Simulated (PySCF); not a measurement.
## Atomic charges by several schemes

C₅H₇ClN₂Si.
Geometry (GFN2-xTB, Å), atoms numbered from 1 in this order:
```xyz
16
C5H7ClN2Si angstrom
C     -1.171   -2.649   -0.163
N     -1.615   -1.586    0.312
Si    -0.932   -0.006    0.474
Cl    -1.169    0.419    2.449
C      0.833    0.244   -0.003
C      1.998    0.340   -0.293
C      3.391    0.482   -0.645
N     -1.843    0.985   -0.615
C     -2.669    1.894   -0.395
H     -1.797   -3.537   -0.140
H     -0.180   -2.767   -0.610
H      4.007    0.411    0.251
H      3.559    1.450   -1.116
H      3.684   -0.305   -1.340
H     -2.984    2.224    0.600
H     -3.120    2.410   -1.239
```

Density: PBE0/pcSseg-1 (PySCF); schemes: Mulliken, IAO, Hirshfeld and ESP-fitted. One conformer (not necessarily the lowest) at the GFN2-xTB geometry, without solvent, vibrations or thermal averaging.

Q: At which atom do the 4 schemes differ most?

A: At Si3: from +0.419 (Hirshfeld) to +1.253 e (IAO), 0.834 e apart.

Q: For which atoms does the sign change between the 4 schemes (beyond +0.03 e in one, beyond −0.03 e in another)?

A: C1, C6 and C9. Atomic charges aren't observables, and each scheme defines them in its own way.

Q: Tabulate the Mulliken, IAO, Hirshfeld and ESP-fitted charges.

A: In e:

```tsv
atom	environment	Mulliken	IAO	Hirshfeld	ESP-fitted
C1	C=N carbon	+0.073	-0.055	+0.042	+0.343
N2	C=N nitrogen	-0.537	-0.526	-0.236	-0.616
Si3	chlorine-bound silicon	+1.041	+1.253	+0.419	+0.917
Cl4	silicon-bound chlorine	-0.326	-0.318	-0.131	-0.221
C5	alkyne carbon	-0.422	-0.414	-0.194	-0.628
C6	alkyne carbon	-0.123	+0.024	-0.013	+0.367
C7	propargylic carbon	-0.159	-0.441	-0.090	-0.591
N8	C=N nitrogen	-0.533	-0.521	-0.233	-0.517
C9	C=N carbon	+0.070	-0.059	+0.039	+0.251
H10	hydrogen on a C=N carbon	+0.119	+0.146	+0.054	+0.026
H11	hydrogen on a C=N carbon	+0.102	+0.115	+0.046	+0.016
H12	methyl hydrogen	+0.157	+0.178	+0.066	+0.191
H13	methyl hydrogen	+0.158	+0.179	+0.067	+0.199
H14	methyl hydrogen	+0.154	+0.177	+0.065	+0.195
H15	hydrogen on a C=N carbon	+0.106	+0.116	+0.044	+0.021
H16	hydrogen on a C=N carbon	+0.119	+0.145	+0.054	+0.047
```

Mean size of the charges over all atoms: ESP-fitted 0.322 e, IAO 0.292 e, Mulliken 0.263 e, Hirshfeld 0.112 e. Each set sums to the total charge, 0, to within 0.001 e. The Hirshfeld scheme divides the density at each point in proportion to the densities of the neutral, spherically averaged free atoms.

Q: Sum the charges by element, for elements with more than one atom.

A: 
```tsv
element	atoms	Mulliken	IAO	Hirshfeld	ESP-fitted
C	5	-0.561	-0.945	-0.216	-0.257
N	2	-1.071	-1.047	-0.469	-1.133
H	7	+0.916	+1.057	+0.397	+0.695
```

Q: How many electrons does the IAO scheme count on N2?

A: Z − q = 7 − (-0.526) = 7.526.

Q: How closely do the schemes follow one another over all atoms?

A: Correlation coefficient and root-mean-square difference: Mulliken with Hirshfeld 1.00, 0.212 e; IAO with Hirshfeld 0.97, 0.269 e; Mulliken with IAO 0.97, 0.107 e; Hirshfeld with ESP-fitted 0.91, 0.280 e; IAO with ESP-fitted 0.89, 0.196 e; Mulliken with ESP-fitted 0.87, 0.200 e.

Run time: the PBE0/pcSseg-1 NMR shielding run behind this (16 atoms in its input) needed 67 s (wall time) on one thread of Arm Neoverse N1, with a peak memory of 0.9 GiB. The host was shared with other jobs.
